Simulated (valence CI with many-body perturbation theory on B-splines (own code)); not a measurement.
# Energy levels of Mt XCVII

Calculated by configuration interaction combined with many-body perturbation theory (CI+MBPT): three valence electrons over a frozen Dirac-Fock core [Ne], a basis of 11 s, 11 p, 10 d, 8 f, 5 g, 2 h functions for each j, with the one-electron correlation potential Σ1, the two-electron term Σ2, the three-electron term Σ3, Breit, model QED; selected CI, second order for the rest, scaled by the run's own slope (own B-spline code, finite nucleus).

No measured spectrum was set against this ion. As an estimate, large intervals hold to a few tenths of a per cent, small ones and those within an open d or f shell to about a per cent.

Levels 136 to 180 of 180, with energies above the lowest level, (3s^2 3p1/2) J=1/2. "Leading %" is the weight of the configuration and term that name the level; weights of strongly mixed levels are sums over their largest components and can fall short. In the jj column 3d3/2^4 stands for four electrons in 3d with j = 3/2. Lifetimes count E1, E2, E3, M1 and M2 decay at the calculated energies, and are blank where another channel may lead or the interval is too uncertain; long ones can be off by a factor of two.

| No. | Configuration | Term | J | E (eV) | Leading % | g | Lifetime | Leading jj |
| --- | --- | --- | --- | --- | --- | --- | --- | --- |
| 136 | 3s3p4p | ²D | 3/2 | 9856 | 44 | 1.211 | 6.45 fs | 3s 3p1/2 4p3/2 (100 %) |
| 137 | 3s3p4p | ²P | 1/2 | 9859 | 45 | 1.329 | 5.46 fs | 3s 3p1/2 4p3/2 (100 %) |
| 138 | 3s²4d | ²D | 5/2 | 9906 | 92 | 1.193 | 1.72 fs | 3s^2 4d5/2 (92 %) |
| 139 | 3d³ | ⁴F | 5/2 | 9956 | 76 | 1.042 | 6.22 fs | 3d3/2^2 3d5/2 (100 %) |
| 140 | 3s3p4d | ⁴F° | 3/2 | 9962 | 53 | 0.718 | 3.63 fs | 3s 3p1/2 4d3/2 (100 %) |
| 141 | 3d³ | ⁴P | 3/2 | 9967 | 38 | 1.122 | 6.15 fs | 3d3/2^2 3d5/2 (100 %) |
| 142 | 3d³ | ²H | 9/2 | 9967 | 51 | 0.995 | 6.52 fs | 3d3/2^2 3d5/2 (100 %) |
| 143 | 3d³ | ²G | 7/2 | 9971 | 51 | 1.004 | 6.36 fs | 3d3/2^2 3d5/2 (100 %) |
| 144 | 3d³ | ⁴P | 1/2 | 9976 | 54 | 1.729 | 6.09 fs | 3d3/2^2 3d5/2 (100 %) |
| 145 | 3s²4f | ²F° | 5/2 | 9976 | 59 | 0.899 | 1.14 fs | 3s^2 4f5/2 (59 %) |
| 146 | 3s3p4d | ²D° | 3/2 | 9992 | 28 | 0.983 | 2.11 fs | 3s 3p1/2 4d3/2 (100 %) |
| 147 | 3s3p4d | ⁴D° | 1/2 | 9993 | 51 | 0.439 | 1.72 fs | 3s 3p1/2 4d3/2 (100 %) |
| 148 | 3s²4f | ²F° | 5/2 | 9996 | 41 | 0.928 | 1.52 fs | 3s 3p1/2 4d3/2 (59 %) |
| 149 | 3d³ | ²D | 5/2 | 10021 | 55 | 1.165 | 6.16 fs | 3d3/2^2 3d5/2 (100 %) |
| 150 | 3p3d² | ⁴G° | 11/2 | 10054 | 75 | 1.197 | 10.2 fs | 3p3/2 3d5/2^2 (100 %) |
| 151 | 3s²4f | ²F° | 7/2 | 10073 | 99 | 1.127 | 776 as | 3s^2 4f7/2 (99 %) |
| 152 | 3p3d² | ²D° | 5/2 | 10075 | 52 | 1.192 | 9.56 fs | 3p3/2 3d5/2^2 (100 %) |
| 153 | 3p3d² | ²F° | 7/2 | 10078 | 50 | 1.210 | 9.78 fs | 3p3/2 3d5/2^2 (100 %) |
| 154 | 3p3d² | ⁴F° | 9/2 | 10082 | 54 | 1.191 | 9.62 fs | 3p3/2 3d5/2^2 (100 %) |
| 155 | 3p3d² | ²P° | 1/2 | 10108 | 63 | 0.993 | 9.26 fs | 3p3/2 3d5/2^2 (100 %) |
| 156 | 3p3d² | ²F° | 7/2 | 10130 | 50 | 1.168 | 9.26 fs | 3p3/2 3d5/2^2 (100 %) |
| 157 | 3p3d² | ²D° | 5/2 | 10137 | 59 | 1.140 | 9.10 fs | 3p3/2 3d5/2^2 (100 %) |
| 158 | 3p3d² | ²P° | 3/2 | 10138 | 65 | 1.254 | 9.46 fs | 3p3/2 3d5/2^2 (100 %) |
| 159 | 3p3d² | ²P° | 3/2 | 10158 | 50 | 1.242 | 9.18 fs | 3p3/2 3d5/2^2 (99 %) |
| 160 | 3s3p4d | ⁴D° | 5/2 | 10170 | 27 | 1.209 | 1.60 fs | 3s 3p1/2 4d5/2 (100 %) |
| 161 | 3p²4p | ²P° | 3/2 | 10173 | 20 | 1.240 | 2.91 fs | 3p1/2^2 4p3/2 (60 %) |
| 162 | 3s3p4d | ²F° | 7/2 | 10197 | 43 | 1.214 | 1.60 fs | 3s 3p1/2 4d5/2 (99 %) |
| 163 | 3s3p4d | ²F° | 5/2 | 10199 | 33 | 1.169 | 1.60 fs | 3s 3p1/2 4d5/2 (100 %) |
| 164 | 3s3p4d | ²D° | 3/2 | 10217 | 18 | 1.212 | 2.30 fs | 3s 3p1/2 4d5/2 (60 %) |
| 165 | 3s3p4f | ⁴G | 5/2 | 10247 | 60 | 0.731 | 726 as | 3s 3p1/2 4f5/2 (100 %) |
| 166 | 3s3p4f | ²G | 7/2 | 10273 | 38 | 0.973 | 727 as | 3s 3p1/2 4f5/2 (99 %) |
| 167 | 3s3p4f | ⁴F | 3/2 | 10278 | 42 | 0.668 | 786 as | 3s 3p1/2 4f5/2 (91 %) |
| 168 | 3s3p4f | ²D | 5/2 | 10281 | 28 | 1.008 | 726 as | 3s 3p1/2 4f5/2 (100 %) |
| 169 | 3p²4d | ²D | 3/2 | 10329 | 40 | 0.771 | 3.94 fs | 3p1/2^2 4d3/2 (91 %) |
| 170 | 3s3p4f | ⁴D | 7/2 | 10341 | 34 | 1.190 | 775 as | 3s 3p1/2 4f7/2 (100 %) |
| 171 | 3s3p4f | ²G | 9/2 | 10367 | 43 | 1.164 | 774 as | 3s 3p1/2 4f7/2 (100 %) |
| 172 | 3s3p4f | ²G | 7/2 | 10372 | 39 | 1.070 | 778 as | 3s 3p1/2 4f7/2 (100 %) |
| 173 | 3s3p4f | ²D | 5/2 | 10372 | 43 | 1.072 | 781 as | 3s 3p1/2 4f7/2 (99 %) |
| 174 | 3d³ | ⁴F | 7/2 | 10437 | 75 | 1.123 | 12.0 fs | 3d3/2 3d5/2^2 (100 %) |
| 175 | 3d³ | ⁴F | 9/2 | 10443 | 46 | 1.103 | 12.4 fs | 3d3/2 3d5/2^2 (100 %) |
| 176 | 3d³ | ²H | 11/2 | 10455 | 100 | 1.060 | 13.2 fs | 3d3/2 3d5/2^2 (100 %) |
| 177 | 3d³ | ⁴P | 3/2 | 10458 | 39 | 1.061 | 11.8 fs | 3d3/2 3d5/2^2 (100 %) |
| 178 | 3d³ | ⁴P | 5/2 | 10462 | 46 | 1.318 | 11.4 fs | 3d3/2 3d5/2^2 (100 %) |
| 179 | 3d³ | ²P | 1/2 | 10462 | 54 | 1.551 | 11.6 fs | 3d3/2 3d5/2^2 (100 %) |
| 180 | 3d³ | ²F | 7/2 | 10476 | 72 | 1.049 | 12.4 fs | 3d3/2 3d5/2^2 (100 %) |

The run behind this took 83 s of wall time on one thread of Arm Neoverse V1. The host was shared with other jobs, which can slow a run.
